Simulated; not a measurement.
`NC[SiH2]S` + `FB[CH2][GeH3]` → `NC[SiH2]BF` + `S[CH2][GeH3]`  (redistribution)

Gas-phase electronic energies from the program, PBE0-D4/def2-TZVP geometries. CBS: MP2 limit from def2 TZ/QZ plus the TZ coupled-cluster correction, frozen cores. Functionals use def2-TZVPP. B3LYP here is the variant with VWN-RPA as its local correlation; programs differ in this. For Ge outer-core shells are correlated without core-valence functions, which leaves a few kJ/mol of doubt a bond. Scalar relativity is left out up to krypton. Each species was taken in one conformer, which may not be the lowest.

```csv
level,ΔE (eV)
r2SCAN-D4,1.86
B3LYP,1.78
CCSD/def2-TZVPP,1.81
SCS-MP2/def2-QZVPP,1.85
```

(1) What does CCSD(T)/CBS give? (Best estimate.)

Largest T1 diagnostic among the species: 0.012.

Answers

(1) The program gave: +1.81 eV. The listed levels differ from it by 0.05, -0.03, 0.00, 0.04 eV.

From PBE to PBE0 (25 % exact exchange), in def2-TZVPP and without D4, ΔE moves by +0.07 eV.

CCSD(T)/CBS has its own doubt, a few kJ/mol and more with outer-core shells, so smaller differences from it don't rank the levels.

Wall-clock times of runs on species here (9 to 12 atoms): PBE0-D4/def2-TZVPP single point (4 runs), 2.4 to 4.4 s each; PBE0-D4/def2-TZVP vibrational analysis (2 runs), 2.3 to 2.4 min each. They ran on 2 to 4 threads of various AMD EPYC and Arm Neoverse processors. The hosts were shared with other jobs. The program was a development build.
